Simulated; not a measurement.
Abstraction of Cl: CHCl2I + C2HF2 → CHClI + C2HClF2

Gas-phase species: CHCl2I (dichloroiodomethane) `ClC(Cl)I`, singlet; C2HF2 `F/[C]=C\F`, doublet; CHClI `Cl[CH]I`, doublet; C2HClF2 `F/C=C(\F)Cl`, singlet. A radical takes Cl: the energy is the difference in strength between two C–Cl bonds in different surroundings.

Shapes, held fixed at every level: PBE0-D4/def2-TZVP. Programs: an electronic-structure code. The zero-point and thermal change to 298 K, harmonic and unscaled (PBE0-D4/def2-TZVP), is -2.1 kJ/mol.

| level | kind | ΔH(298 K) (kJ/mol) | core time (sum over the molecules) |
| --- | --- | --- | --- |
| HF/def2-SVP | Hartree–Fock | -84.7 | – |
| HF/def2-TZVPP | Hartree–Fock | -85.9 | – |
| BHLYP-D4/def2-TZVPP | global hybrid | -100.1 | 19 s |
| PBE0-D4/def2-TZVPP | global hybrid | -101.7 | 18 s |
| wB97M-V/def2-TZVPP | range-separated hybrid | -100.1 | 63 s |
| wB97X-V/def2-TZVPP | range-separated hybrid | -101.6 | 46 s |
| B2PLYP/def2-TZVPP | double hybrid | -100.1 | 30 s |

B2PLYP/def2-TZVPP gives ΔH(298 K) = -100.1 kJ/mol; the levels span -101.7 to -84.7. The median of the levels is -100.1. No measured value is set beside it here. Spin contamination: C2HF2 (⟨S²⟩ up to 0.94), CHClI (⟨S²⟩ up to 0.78). Open shells run unrestricted. For atoms past krypton def2 sets carry core potentials with scalar relativity. Outer-core shells of I are correlated, in sets that cover them unevenly. Core time is wall time times threads, on shared x86 and Arm servers, and rough.

Time and hardware: 32 timed runs behind this (inputs of 4 to 6 atoms) took 0.95 to 84 s of wall time each (median 4.2 s), on 2 threads (processor not recorded). Of these: PBE0-D4/def2-TZVPP single point (4 runs), 1 to 2.8 s each; BHLYP-D4/def2-TZVPP single point (4 runs), 0.95 to 3 s each; wB97M-V/def2-TZVPP single point (4 runs), 3 to 10 s each; PBE0-D4/def2-TZVP vibrational analysis (4 runs), 32 to 55 s each. Each time covers all that its run computed. The program was a development build.
